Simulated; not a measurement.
The numbers below are computed, except where a source is named.
All-electron atom: the fermium ion Fm22+ in [Xe] 4f14 5d10. Code: a radial shooting solver on a logarithmic mesh with Libxc functionals. Model: scalar-relativistic Kohn-Sham, PBE, spin-polarised, spherical densities, finite nucleus; Fermi nuclear charge, rms radius 5.89 fm (estimated from 0.836 A^(1/3) + 0.57 fm).

Unscreened Slater integrals over Kohn-Sham orbitals (eV). They are taken over the spin-up orbitals.

F0(5d,5d): 35.686
F2(5d,5d): 19.005
F4(5d,5d): 13.120
F0(5d,5p): 37.368
F2(5d,5p): 19.784
G1(5d,5p): 24.874
G3(5d,5p): 15.841
F0(5d,5s): 38.965
G2(5d,5s): 17.665
F0(5d,4f): 44.679
F2(5d,4f): 13.074
F4(5d,4f): 6.5425
G1(5d,4f): 3.6804
G3(5d,4f): 3.9559
G5(5d,4f): 3.3478
F0(5p,5p): 39.417
F2(5p,5p): 21.273
F0(5p,5s): 41.414
G1(5p,5s): 27.139
F0(5p,4f): 48.353
F2(5p,4f): 15.513
G2(5p,4f): 4.6314
G4(5p,4f): 4.3446
F0(5s,5s): 43.926
F0(5s,4f): 52.778
G3(5s,4f): 6.0885
F0(4f,4f): 81.672
F2(4f,4f): 42.645
F4(4f,4f): 27.669
F6(4f,4f): 20.190

The run behind this took 0.3 s of wall time on one thread (processor not recorded).
